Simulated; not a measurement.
Correlation energies from several functionals, in hartree. Species: Si2+ [Ne] 3s2; Cd+ [Kr] 4d10 5s1. Calculated with a radial shooting solver on a logarithmic mesh with Libxc functionals: non-relativistic Kohn-Sham, PBE, spin-polarised, spherical densities, point nucleus. Every spin shell is full or empty, so the densities are truly spherical. Functionals are evaluated on that one density, not self-consistently.

\begin{tabular}{lrr}
functional & Si2+ & Cd+ \\ \hline
PW92 & -0.96769 & -4.5072 \\
VWN5 & -0.97232 & -4.5273 \\
PZ & -0.96546 & -4.5046 \\
Wigner & -0.62339 & -2.5028 \\
Chachiyo & -0.95038 & -4.4470 \\
LYP & -0.49749 & -2.3926 \\
P86 & -0.49488 & -2.8403 \\
PW91 & -0.47981 & -2.7116 \\
AM05 & -0.87136 & -4.1974 \\
TPSS & -0.43777 & -2.5104 \\
revTPSS & -0.45004 & -2.5401 \\
r2SCAN & -0.44158 & -2.5191 \\
B95 & -0.51736 & -3.0501 \\
Tao-Mo & -0.39341 & -2.4235 \\
\end{tabular}

Time and hardware: of two timed runs behind this, the shorter needed 0.24 s of wall time and the longer 0.4 s, on one thread (processor not recorded).
